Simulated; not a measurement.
Isoelectronic series with 46 electrons, all held in the configuration [Kr] 4d10, which need not be the ground one along the series. All-electron calculation, Dirac Kohn-Sham, PBEsol, spin-unpolarised, spherical densities, finite nucleus; Fermi nuclear charge, rms radius of each element as measured or else 0.836 A^(1/3) + 0.57 fm. Program: a radial shooting solver on a logarithmic mesh with Libxc functionals. Total energies (hartree) and orbital eigenvalues (hartree):

ion	E (hartree)	4d5/2	4d3/2	4p3/2
Po38+	-21402.3202	-67.42413	-68.67607	-76.18373
Fr41+	-23295.1266	-76.72213	-78.23687	-86.22933
Th44+	-25292.6559	-86.59373	-88.41059	-96.89311
Np47+	-27400.7157	-97.03941	-99.20165	-108.1798
Cm50+	-29624.3571	-108.0601	-110.6151	-120.0949
Es53+	-31971.2530	-119.6564	-122.6561	-132.6437
No56+	-34449.1683	-131.8293	-135.3301	-145.8321
Db59+	-37067.3923	-144.5798	-148.6430	-159.6664
Hs62+	-39838.1262	-157.9085	-162.6007	-174.1526
Rg65+	-42771.7287	-171.8168	-177.2101	-189.2977
Fl68+	-45885.8779	-186.3051	-192.4770	-205.1081
Ts71+	-49199.5662	-201.3741	-208.4083	-221.5905

Timing: 12 timed runs behind this needed 0.14 to 5.7 s of wall time each (median 0.15 s), on one thread of Intel Xeon Platinum 8259CL. The hosts were shared, so the times are rough.
